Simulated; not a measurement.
Two isomers of C2H10N2Si: A = `C[Si](C)(N)N`, B = `CC(N)[SiH2]N`.

Calculated with an electronic-structure code (gas phase, PBE0-D4/def2-TZVP geometries, no zero-point term in ΔE). CBS: MP2 limit from def2 TZ/QZ plus the TZ coupled-cluster correction, frozen cores. DFT in def2-TZVPP. B3LYP here is the variant with VWN-RPA as its local correlation; programs differ in this. Each species was taken in one conformer, which may not be the lowest.

Q: Which isomer does CCSD(T)/CBS put lower? Give the gap. (Best estimate.)

A: Computed: A, by 48.3 kcal/mol.

Q: Give E(B) − E(A) in kcal/mol with HF/def2-TZVPP, r2SCAN-D4, B2PLYP, PBE-D4, PBE0-D4, CCSD(T)/def2-TZVPP, B3LYP. (An estimate is asked.)

A: Computed: HF/def2-TZVPP 47.9, r2SCAN-D4 49.4, B2PLYP 48.1, PBE-D4 45.8, PBE0-D4 47.1, CCSD(T)/def2-TZVPP 47.3, B3LYP 47.4. None reverses the order clearly.

Largest T1 diagnostic: 0.010.

From PBE to PBE0 (25 % exact exchange), in def2-TZVPP and without D4, E(B) − E(A) moves by +1.2 kcal/mol.

Wall times of runs on species here (15 atoms): PBE-D4/def2-TZVPP single point (2 runs), 1.8 to 2.8 s each; CCSD(T)/def2-TZVPP single point (2 runs), 3 to 12 min each. They ran on 4 threads of Arm Neoverse V2 or Intel Xeon 6975P-C. The hosts were shared, so the times are rough. The program was a development build.
